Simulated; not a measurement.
Neutral copernicium inside a hard spherical wall (all orbitals vanish at R), configuration held at [Rn] 5f14 6d10 7s2 and not refilled when levels cross. Calculated with a radial shooting solver on a logarithmic mesh with Libxc functionals: scalar-relativistic Kohn-Sham, LDA (Slater exchange, VWN5 correlation), spin-polarised, spherical densities, finite nucleus; Fermi nuclear charge, rms radius 6.07 fm (estimated from 0.836 A^(1/3) + 0.57 fm). Eigenvalues in eV for spin up, with the zero of energy where the potential of the charges vanishes at infinity; a dash marks a level that is unbound or too diffuse for the functional's potential to be trusted. A positive occupied level is held by the wall or, in an anion where self-interaction has pushed it up, behind a barrier. The pressure on the wall is -dE/dV.

R (bohr)  E (hartree)  kinetic (hartree)    e(5f)    e(6p)   e(7s)   e(6d)  e(7p, empty)  e(7d, empty)  pressure (GPa)
free      -46886.9696          62011.060  -72.726  -61.503  -9.551  -8.334        -0.959             -               0
20        -46886.9696          62011.060  -72.726  -61.503  -9.551  -8.334        -0.959         1.014        < 0.0001
10        -46886.9696          62011.061  -72.724  -61.501  -9.550  -8.332        -0.856         3.183        0.000683
6         -46886.9570          62011.187  -72.282  -61.074  -9.171  -7.946         0.799         9.742            1.34
5         -46886.9038          62011.599  -71.154  -60.006  -8.157  -6.984         3.267        15.925            10.3
4         -46886.6077          62013.429  -67.338  -56.501  -4.395  -3.749        10.536        30.502            92.6
3.5       -46886.0832          62016.235  -62.791  -52.461   0.652   0.192        19.324        45.719             310
3         -46884.6816          62023.036  -54.319  -45.171  11.558   7.936        37.187        73.395            1170
2.5       -46880.5240          62041.752  -37.859  -31.204  37.705  24.581        77.095        128.64            5280
2         -46865.9366          62102.956   -2.802    0.968  110.67  66.630        177.91        254.60           31500
1.5       -46799.8153          62354.799   86.495   106.58  357.66  205.89        484.41        605.87          287000

Cost: 11 timed runs behind this took 0.35 to 0.43 s of wall time each (median 0.37 s), on one thread (processor not recorded).
